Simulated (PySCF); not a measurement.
Gas-phase reaction: 3 GeH4 + C4H6 (cyclic) ⇌ 2 GeH3 + Ge(CH3)4

Energies from PySCF, thermal terms from the rigid-rotor harmonic-oscillator model, ideal gas at 1 bar. † marks an energy on the PBE0/def2-TZVP geometry and frequencies; other levels use their own. 6-31G* has spherical d functions here. Open shells (unrestricted): GeH3 (multiplicity 2); the rest are closed-shell singlets. B3LYP is the form with VWN-RPA correlation. Ge: all electrons, no relativistic terms. GeH3: computed as isolated molecules; such fragments, hydroxides, amides, oligomers or adducts are transient or little studied in the gas. The harmonic model lacks anharmonicity and excited electronic states, which grow with temperature; levels with a mode under 35 cm⁻¹ are left out. Internal rotation in Ge(CH3)4 is treated as a harmonic vibration of one conformer, which makes the entropy rough.

ΔH° and ΔS° at 298 K: B3LYP/def2-TZVP† -64 kJ, -76 J/K; HF/6-31G* -107 kJ, -81 J/K; HF/def2-TZVP† -113 kJ, -76 J/K; M06-2X/def2-TZVP† -130 kJ, -76 J/K.

Question: With the heat capacities included, give log10 K (1 bar) at 800, 1400, 1600, 2000, 2500 K from B3LYP/def2-TZVP†, HF/6-31G*, HF/def2-TZVP†, M06-2X/def2-TZVP†.

Answer: 
```tsv
T (K)	B3LYP/def2-TZVP†	HF/6-31G*	HF/def2-TZVP†	M06-2X/def2-TZVP†
800	0.7	3.3	3.9	5.0
1400	-0.8	0.6	1.1	1.7
1600	-1.0	0.2	0.6	1.1
2000	-1.3	-0.4	0.0	0.4
2500	-1.6	-0.8	-0.5	-0.2
```
